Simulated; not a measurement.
Cost and result up the ladder for B(OEt)3 (C₆H₁₅BO₃) (25 atoms). The state is a singlet with charge 0. Geometry: PBE-D4/def2-SVP.

```tsv
atom	x (Å)	y (Å)	z (Å)
B1	-0.398	-0.203	0.609
O2	0.072	0.735	-0.294
C3	1.426	0.988	-0.638
C4	2.262	1.408	0.564
H5	1.883	0.106	-1.144
H6	1.409	1.804	-1.392
H7	3.300	1.650	0.254
H8	1.827	2.306	1.048
H9	2.309	0.601	1.324
O10	0.235	-1.348	1.039
C11	1.241	-2.068	0.348
C12	0.777	-2.563	-1.017
H13	2.175	-1.466	0.248
H14	1.503	-2.935	0.993
H15	1.569	-3.169	-1.504
H16	-0.130	-3.193	-0.915
H17	0.529	-1.717	-1.691
O18	-1.637	0.008	1.162
C19	-2.367	1.205	0.909
C20	-3.162	1.121	-0.388
H21	-3.050	1.346	1.774
H22	-1.677	2.078	0.874
H23	-3.782	2.031	-0.524
H24	-2.480	1.034	-1.258
H25	-3.836	0.239	-0.379
```

The program on 2 threads of AMD EPYC 7R13 on a shared host and a share (18 GiB) of an NVIDIA H100 80GB HBM3. Times are rough, and most runs start from the orbitals of an earlier one. PBE0-D4/def2-TZVP serves as the yardstick here, not as an exact answer. Differences are given only for rows in sets of like size (and for xTB, whose basis is part of the method), since another set adds its own error. Binding counts from free atoms at the same level (B doublet, O triplet, C triplet, H doublet; other spins of the atoms weren't run), without zero-point energy or a counterpoise term.

B3LYP takes the VWN-RPA correlation. HSE06 is defined as in plane-wave codes, on full-range PBE exchange. Correlated methods freeze 10 core orbitals.

Correlated methods converge slowly with the basis.

```
                            level  functions  binding energy per atom (eV)  difference from PBE0-D4/def2-TZVP (eV)
               HSE06-D4/def2-TZVP        400                          4.29                                    0.00
                   B3LYP-D4/6-31G        120                          4.16                                       –
                         HF/6-31G        120                          2.97                                       –
                 PBE0-D4/def2-SVP        215                          4.34                                       –
                  PBE-D4/def2-SVP        215                          4.41                                       –
  PBE0-D4/def2-TZVP (with forces)        400                          4.28                                    0.00
r2SCAN-D4/def2-TZVP (with forces)        400                          4.28                                    0.00
                 PBE-D4/def2-TZVP        400                          4.36                                    0.07
                CCSD(T)/def2-TZVP        400                          4.13                                   -0.16
                        HF/STO-3G         65                          3.81                                       –
                     HF/def2-TZVP        400                          3.17                                   -1.12
```

Task: Estimate how long each takes.

Result: B3LYP-D4/6-31G 4.5 s; HF/STO-3G 6 s; PBE0-D4/def2-SVP 6.5 s; HF/6-31G 7 s; PBE-D4/def2-SVP 8 s; PBE-D4/def2-TZVP 8.5 s; PBE0-D4/def2-TZVP (with forces) 9 s; HSE06-D4/def2-TZVP 9.5 s; HF/def2-TZVP 11 s; r2SCAN-D4/def2-TZVP (with forces) 11 s; CCSD(T)/def2-TZVP 24 s. On shared hardware such times vary by a factor of up to 3.
